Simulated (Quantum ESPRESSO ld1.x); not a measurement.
Species: Pa III. Configuration: [Rn] 5f2 6d1. All-electron calculation, scalar-relativistic Kohn-Sham, BLYP, spin-unpolarised, spherical densities, point nucleus. Program: ld1.x of Quantum ESPRESSO 7.5.

Normalised radial functions P(r) = r R(r), r in bohr:

r	6s
0.0007534	0.0532
0.001198	0.0714
0.001906	0.0929
0.003007	0.1140
0.004782	0.1272
0.007606	0.1160
0.0121	0.0581
0.01924	-0.0567
0.0306	-0.1756
0.04866	-0.1445
0.07739	0.1259
0.1231	0.2483
0.1958	-0.2032
0.3113	-0.2506
0.4952	0.4971
0.7875	0.0294
1.252	-0.9528
1.992	-0.6394
3.168	-0.1141
5.039	-0.0042
8.014	0.0000

6s: eigenvalue -58.398 eV, 5 radial nodes at r = 0.0157, 0.0643, 0.165, 0.365, 0.796 bohr, <r> = 1.51 bohr, 90 % of the charge inside 2.14 bohr.

The calculation behind this took 0.82 s on one thread of Intel Xeon at 2.6 GHz. The host was shared, so the time is rough.
